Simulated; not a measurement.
Reactions of CH₅FOSn, SMILES `FC[O][SnH3]`.

Calculated with an electronic-structure code (gas phase, PBE0-D4/def2-TZVP geometries, no zero-point term in ΔE). CCSD(T)/CBS adds triple-zeta CCSD(T) − MP2 to the extrapolated MP2 energy (def2 sets, frozen cores). This one scheme is used for every species. def2 core potentials past Kr. For Br, Sn, Te outer-core shells are correlated without core-valence functions, which leaves a few kJ/mol of doubt a bond. Scalar relativity is left out up to krypton. One conformer a species, not always the lowest.

Problem. Order these by ΔE at CCSD(T)/CBS, lowest first. (Best estimate.)
A. `FC[O][SnH3]` + H₂S → `SC[O][SnH3]` + H–F
B. `FC[O][SnH3]` + HBr → `[Br][SnH3]` + `OCF`
C. `FC[O][SnH3]` + H₂Te → `FC[TeH]` + `[OH][SnH3]`
D. `FC[O][SnH3]` + `CCN` → `CC[NH][SnH3]` + `OCF`
E. `FC[O][SnH3]` + `N=C=O` → `O=C=[N][SnH3]` + `OCF`
F. `FC[O][SnH3]` + `[CH3][Al]([CH3])[BH][SiH3]` → `[CH3][Al]([CH3])[SnH3]` + `FCOB[SiH3]`
G. `FC[O][SnH3]` + `OCO` → `OC[O][SnH3]` + `OCF`

Solution. F (-171.3 kJ/mol), B (-81.6 kJ/mol), E (-23.8 kJ/mol), A (-12.6 kJ/mol), C (+1.8 kJ/mol), G (+16.7 kJ/mol), D (+32.8 kJ/mol).

Largest T1 diagnostic: 0.018, for `N=C=O`.

Wall times of runs on species here (2 to 15 atoms): PBE0-D4/def2-TZVP relaxation (19 runs), 0.6 to 61 s each; PBE0-D4/def2-TZVP vibrational analysis (14 runs), 1.2 s to 3.5 min each. They ran on 2 to 4 threads of various AMD EPYC, Arm Neoverse and Intel Xeon processors (where recorded). Some hosts were shared, so the times are rough. The program was a development build.
